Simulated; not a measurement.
Redistribution: C2H4F2 + C2H5I → C2H3F2I + C2H6

Species: C2H4F2 (1,2-difluoroethane) `FCCF`, singlet; C2H5I (iodoethane) `CCI`, singlet; C2H3F2I `FCC(F)I`, singlet; C2H6 (ethane) `CC`, singlet. The partners trade H for I; both sit on C, so the bond types are kept.

Shapes, held fixed at every level: PBE0-D4/def2-TZVP. Flexible molecules stand in one conformer, not always the lowest. Programs: an electronic-structure code. The zero-point and thermal change to 298 K, harmonic and unscaled (PBE0-D4/def2-TZVP), is -1.8 kJ/mol.

Estimate ΔH(298 K) of this reaction.

The highest level, CCSD(T)/def2-TZVPP, gives ΔH(298 K) = +5.5 kJ/mol; the levels span -1.2 to +16.5. They disagree on the sign: 6 of 7 are positive. The column of differences is taken from that level and isn't an error. No measured value is set beside it here. For atoms past krypton def2 sets carry core potentials with scalar relativity. Outer-core shells of I are correlated, in sets that cover them unevenly. Core time is wall time times threads, on shared x86 and Arm servers, and rough.

```
               level                    kind  ΔH(298 K) (kJ/mol)  less CCSD(T)/def2-TZVPP core time (sum over the molecules)
       HF/def2-TZVPP            Hartree–Fock               +16.5                    +11.0                                  –
r2SCAN-D4/def2-TZVPP                meta-GGA                -1.2                     -6.7                               31 s
 BHLYP-D4/def2-TZVPP           global hybrid                +8.0                     +2.5                               23 s
  PBE0-D4/def2-TZVPP           global hybrid                +3.1                     -2.4                               21 s
  wB97M-V/def2-TZVPP  range-separated hybrid                +3.5                     -2.0                               73 s
     CCSD/def2-TZVPP   coupled cluster or CI                +7.8                     +2.3                                  –
  CCSD(T)/def2-TZVPP   coupled cluster or CI                +5.5                      0.0                             13 min
```

Wall times with 8 atoms in the input: PBE0-D4/def2-TZVPP single point (4 runs), 0.65 to 2 s each; BHLYP-D4/def2-TZVPP single point (4 runs), 0.65 to 2.6 s each; r2SCAN-D4/def2-TZVPP single point (4 runs), 1.1 to 3.1 s each; wB97M-V/def2-TZVPP single point (4 runs), 3.4 to 7 s each; CCSD(T)/def2-TZVPP single point (4 runs), 6 s to 2.1 min each; PBE0-D4/def2-TZVP vibrational analysis (4 runs), 20 to 88 s each. They ran on 2 to 4 threads of AMD EPYC 7B13 or Arm Neoverse V2 (where recorded). Each time covers all that its run computed. Some hosts were shared with other jobs. The program was a development build.
